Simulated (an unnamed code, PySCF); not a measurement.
Protons, H atoms and electrons added to or taken from C=Cc1ccccc1. Isolated molecules, 0 K electronic values unless said otherwise. One relaxed conformer stands for each flexible species; it need not be the lowest. Strings in code marks are SMILES.

Quantity: electronic energy of isomers of C8H7 (charge -1) relative to `C=[C-]c1ccccc1` (C–C–C–C torsion 92°), in kJ/mol. The restricted reference of `[H]/[C-]=C\c1ccccc1`, `C=[C-]c1ccccc1`, `C=Cc1[c-]cccc1` and `C=Cc1c[c-]ccc1` is unstable towards unrestricted orbitals.

Level 1: frozen-core CCSD(T)/aug-cc-pVDZ // B3LYP-D3(BJ)/def2-SVPD (unnamed code)
Level 2: PBE-D3(BJ)/def2-TZVPD // B3LYP-D3(BJ)/def2-SVPD (PySCF)
Level 3: frozen-core MP2/aug-cc-pVDZ // B3LYP-D3(BJ)/def2-SVPD (unnamed code)
Level 4: HF/aug-cc-pVDZ // B3LYP-D3(BJ)/def2-SVPD (unnamed code)

```tsv
species	level 1	level 2	level 3	level 4
`C=Cc1[c-]cccc1` (C–C–C–C torsion 180°) (not the most acidic site)	13.83	35.48	15.62	3.39
`[H]/[C-]=C\c1ccccc1` (C–C–C–C torsion 0°) (not the most acidic site)	25.12	41.57	28.42	13.48
`C=Cc1c[c-]ccc1` (C–C–C–C torsion 180°) (not the most acidic site)	20.75	40.87	20.26	12.24
```
